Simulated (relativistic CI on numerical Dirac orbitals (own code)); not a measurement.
**Ac15+: computed level list**

Calculated at this level of theory: Dirac-Coulomb-Breit CI, orbitals from a KLI potential per configuration, a model potential for QED, unscaled Slater integrals (own radial code, finite nucleus).

Configuration list (outside the closed core [Kr] 4d10 4f14): 5s2 5p6 5d6, 5s2 5p6 5d5 5f, 5s2 5p5 5d7, 5s2 5p6 5d5 6s, 5s2 5p4 5d8, 5s2 5p6 5d5 6p, 5s2 5p6 5d5 5g, 5s2 5p6 5d4 6s2, 5s 5p6 5d7, 5s2 5p6 5d4 5f 6s, 5s2 5p6 5d5 6d, 5p6 5d8, 5s2 5p6 5d5 7s, 5s 5p6 5d5 6s2, 5s 5p6 5d6 6s, 5p6 5d7 6s. Levels of other configurations are missing.

```tsv
No.	Configuration	Term	J	E (cm⁻¹)	%	Next component (%)	Landé g	Lifetime (s)
41	5s2 5p6 5d5 6s	5G	6	664470	50	35 3H	1.227	4.21e-07
42	5s2 5p6 5d5 6s	5D	1	665543	36	24 5P	1.419	4.31e-07
43	5s2 5p6 5d5 6s	5G	5	667427	46	21 3H	1.197	4.95e-07
44	5s2 5p6 5d5 6s	5G	3	668891	36	16 3F	1.052	2.69e-07
45	5s2 5p6 5d5 6s	5D	3	674802	37	16 3D	1.259	3.43e-07
46	5s2 5p6 5d5 6s	3G	5	677441	39	25 1H	1.088	2.26e-07
47	5s2 5p6 5d5 6s	3G	4	680800	38	18 3F	1.077	2.37e-07
48	5s2 5p6 5d5 6s	5P	1	681392	30	23 3D	1.554	2.54e-07
49	5s2 5p6 5d5 6s	3D	2	682803	36	19 3F	1.064	2.30e-07
50	5s2 5p6 5d5 6s	3F	4	685841	39	21 5F	1.226	3.23e-07
51	5s2 5p6 5d5 6s	5D	0	686207	46	40 3P		2.43e-07
52	5s2 5p6 5d5 6s	3G	3	692050	33	27 3F	1.016	2.72e-07
53	5s2 5p6 5d5 6s	3D	3	701434	34	16 5P	1.336	2.79e-07
54	5s2 5p6 5d5 6s	3D	1	704783	50	26 5F	0.623	3.99e-07
55	5s2 5p6 5d5 6s	3D	2	707085	45	16 5G	1.166	2.82e-07
56	5s2 5p6 5d5 6s	1D	2	710169	32	22 5F	1.101	2.25e-07
57	5s2 5p6 5d5 6s	5D	4	710691	43	23 5G	1.284	3.46e-07
58	5s2 5p6 5d5 6s	5G	5	714973	44	30 3G	1.186	4.37e-07
59	5s2 5p6 5d5 6s	3I	6	715005	48	36 5G	1.140	3.59e-07
60	5s2 5p6 5d5 6s	3D	3	721633	43	23 3G	1.128	2.02e-07
61	5s2 5p6 5d5 6s	5D	0	722931	52	27 3P		2.49e-07
62	5s2 5p6 5d5 6s	5D	1	723304	31	26 3D	1.251	2.77e-07
63	5s2 5p6 5d5 6s	3G	5	725057	61	36 3I	1.072	2.08e-07
64	5s2 5p6 5d5 6s	3I	7	725665	100		1.142	3.26e-07
65	5s2 5p6 5d5 6s	5P	2	726130	42	16 5F	1.365	2.87e-07
66	5s2 5p6 5d5 6s	3G	4	727730	66	15 1G	1.062	2.04e-07
67	5s2 5p6 5d5 6s	3F	3	730311	28	20 5D	1.151	2.82e-07
68	5s2 5p6 5d5 6s	3F	2	732896	49	25 3D	0.891	2.45e-07
69	5s2 5p6 5d5 6s	1I	6	733453	67	29 3I	1.015	2.32e-07
70	5s2 5p6 5d5 6s	3D	1	733680	38	32 3P	0.870	1.99e-07
71	5s2 5p5 5d7	5G°	6	737735	75	20 3H°	1.293	1.42e-09
72	5s2 5p6 5d5 6s	5F	5	738580	47	27 3H	1.205	3.02e-07
73	5s2 5p6 5d5 6s	5F	3	744423	41	24 3F	1.175	3.15e-07
74	5s2 5p6 5d5 6s	3H	4	744827	47	31 3F	1.032	2.39e-07
75	5s2 5p6 5d5 6s	3F	4	745329	35	30 3G	1.102	2.49e-07
76	5s2 5p6 5d5 6s	3G	3	746248	51	26 1F	0.905	2.53e-07
77	5s2 5p6 5d5 6s	3D	2	747546	28	26 5F	0.991	2.47e-07
78	5s2 5p5 5d7	5F°	5	748569	39	36 3G°	1.261	8.09e-10
79	5s2 5p6 5d5 6s	3D	1	749128	85	5 3P	0.648	2.98e-07
80	5s2 5p5 5d7	3D°	3	750033	51	12 3F°	1.261	8.24e-10
81	5s2 5p5 5d7	3P°	0	753963	54	34 1S°		1.09e-09
82	5s2 5p6 5d5 6s	3D	2	754487	36	32 1D	0.994	1.92e-07
83	5s2 5p6 5d5 6s	3S	1	756239	41	30 3P	1.803	2.55e-07
84	5s2 5p6 5d5 6s	3F	4	757605	47	28 3G	1.161	2.52e-07
85	5s2 5p5 5d7	5D°	4	761454	24	20 3F°	1.318	6.21e-10
```

Energies count from the lowest computed level; ° marks odd parity; lifetimes are radiative, by E1, M1, E2, M2 decay to levels of this space only.

The mean weight of the leading LS term, summed over parents, in these 45 levels is 45 %, and that of the leading jj configuration (from the same eigenvectors) 85 %, so jj coupling describes them better and the LS labels are nominal.

At this charge energies of transitions that change n are usually good to better than 1 %, and those within a shell (Δn = 0) to a few per cent. Terms inside the open d or f shell come out 10 to 20 % too wide with unscaled integrals. Levels and lines within the n = 5 or 6 shells can be off by up to 10 % or somewhat more, and those that change n by about 2 %, since core polarisation is missing.

LS names give the leading component of a level, which can be under half, so a name can repeat, a term be missing and a line seem to break the LS rules.

Run time: the calculation behind this needed 4.1 s on one thread (processor not recorded).
